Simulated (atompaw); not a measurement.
## Varying the PAW (atompaw) potential for curium (Cm)

Base potential:

atompaw 4.2.0.5 input, output lines left out:

```
Cm 96
LDA-PW scalarrelativistic loggrid 2001 logderivrange -3 5 201
7 7 6 5 0 0
7 1 0
6 2 1
5 3 7
0 0 0
c
c
c
c
c
c
v
c
c
c
c
c
v
c
c
c
v
c
v
3
3.00 2.70 1.95 2.70
y
0.25
n
y
0.85
n
y
4.2
n
y
1.6
n
custom polynom gramschmidtortho gaussian
bessel
3.00
3.00
3.00
3.00
3.00
3.00
1.15
1.15
```

Cutoffs, loose and tight: the cutoffs (Ry, on a coarse ladder) from which the occupation-weighted sum of valence levels, in a spherical-Bessel basis at the reference potential, stays within 10 and 1 mRy of its value at 400 Ry. They see the waves, projectors and local potential, not the compensation charge or the core. A dash means not determined.

A true bound ghost makes a file unfit for plane-wave use even where its test errors are small: the radial tests pick states by their node count and pass the ghost by.

| change | outcome | cutoff, loose | cutoff, tight | bound ghosts |
| --- | --- | --- | --- | --- |
| base | generated | 140 Ry | 230 Ry | s, p |
| all radii scaled by about 0.75 (s 2.24, p 2.24, d 2.24, f 0.86 bohr); local potential bessel scheme, radius 1.46 bohr; augmentation gaussian compensation charge, radius 2.02 bohr; PAW radius 2.24 bohr; waves and projectors: custom polynom gramschmidtortho; core correction smooth core density matched at 2.02 bohr | generated | 140 Ry | 230 Ry | s, p |
| all radii scaled by about 0.84 (s 2.52, p 2.52, d 2.52, f 0.96 bohr); local potential bessel scheme, radius 1.64 bohr; augmentation gaussian compensation charge, radius 2.26 bohr; PAW radius 2.52 bohr; waves and projectors: custom polynom gramschmidtortho; core correction smooth core density matched at 2.26 bohr | generated | 180 Ry | 230 Ry | s, p |
| all radii scaled by about 0.97 (s 2.90, p 2.90, d 2.90, f 1.10 bohr); local potential bessel scheme, radius 1.88 bohr; augmentation gaussian compensation charge, radius 2.60 bohr; PAW radius 2.90 bohr; waves and projectors: custom polynom gramschmidtortho; core correction smooth core density matched at 2.60 bohr | generated | 160 Ry | 230 Ry | s, p |
| all radii scaled by about 1.08 (s 3.24, p 3.24, d 3.24, f 1.24 bohr); local potential bessel scheme, radius 2.10 bohr; augmentation gaussian compensation charge, radius 2.92 bohr; PAW radius 3.24 bohr; waves and projectors: custom polynom gramschmidtortho; core correction smooth core density matched at 2.92 bohr | generated | 120 Ry | 200 Ry | s, p |
| all radii scaled by about 1.17 (s 3.50, p 3.50, d 3.50, f 1.34 bohr); local potential bessel scheme, radius 2.28 bohr; augmentation gaussian compensation charge, radius 3.16 bohr; PAW radius 3.50 bohr; waves and projectors: custom polynom gramschmidtortho; core correction smooth core density matched at 3.16 bohr | generated | 110 Ry | 160 Ry | s, p |
| all radii scaled by about 1.21 (s 3.62, p 3.62, d 3.62, f 1.38 bohr); local potential bessel scheme, radius 2.36 bohr; augmentation gaussian compensation charge, radius 3.26 bohr; PAW radius 3.62 bohr; waves and projectors: custom polynom gramschmidtortho; core correction smooth core density matched at 3.26 bohr | generated | 100 Ry | 160 Ry | s, p |
| all radii scaled by about 1.28 (s 3.84, p 3.84, d 3.84, f 1.46 bohr); local potential bessel scheme, radius 2.50 bohr; augmentation gaussian compensation charge, radius 3.44 bohr; PAW radius 3.84 bohr; waves and projectors: custom polynom gramschmidtortho; core correction smooth core density matched at 3.44 bohr | generated | 90 Ry | 140 Ry | s, p |

Task: What comes out with this change to the base: all radii scaled by about 0.89 (s 2.66, p 2.66, d 2.66, f 1.02 bohr); local potential bessel scheme, radius 1.72 bohr; augmentation gaussian compensation charge, radius 2.38 bohr; PAW radius 2.66 bohr; waves and projectors: custom polynom gramschmidtortho; core correction smooth core density matched at 2.38 bohr?

Result: outcome: generated; cutoff, loose: 160 Ry; cutoff, tight: 260 Ry; bound ghosts: s, p.

Reading the sweep of the scale of all radii (base = 1) (base included, trends over the rows without a ghost): Bound ghosts are found at 0.75, 0.84, 0.89, 0.97, 1, 1.08, 1.17, 1.21, 1.28. Every judged row has one, so this setting neither creates nor removes them.

Cost: 9 timed runs behind this needed 17 to 23 s of wall time each (median 20 s), on one thread (processor not recorded).
